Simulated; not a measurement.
Q: No I, configuration [Rn] 5f14 7s2 (the NIST ground configuration). Method: Dirac Kohn-Sham, PBE, spin-unpolarised, spherical densities, finite nucleus; Fermi nuclear charge, rms radius 5.9 fm (estimated from 0.836 A^(1/3) + 0.57 fm); computed with a radial shooting solver on a logarithmic mesh with Libxc functionals.

Spin-orbit splittings of the eigenvalues, e(l+1/2) - e(l-1/2), with zeta = 2 splitting/(2l+1) and mean radii in bohr:

shell  occ.  splitting (eV)  zeta (eV)  <r> j=l-1/2  <r> j=l+1/2
2p        6            6486       4324      0.03804      0.04974
3p        6            1534       1023       0.1169       0.1377
3d       10               ?          ?       0.1180       0.1240
4p        6           420.2      280.1       0.2666       0.3060
4d       10           73.70      29.48       0.2991       0.3103
4f       14           20.71      5.918       0.2921       0.2974
5p        6           110.6      73.72       0.5612       0.6438
5d       10           16.22      6.489       0.7007       0.7288
5f       14           2.331     0.6659        1.039        1.088
6p        6           16.46      10.97        1.349        1.655

Estimate the 3d splitting.

A: 290.0 eV (zeta = 116.0 eV).

Run time: the run behind this took 0.24 s of wall time on one thread (processor not recorded).
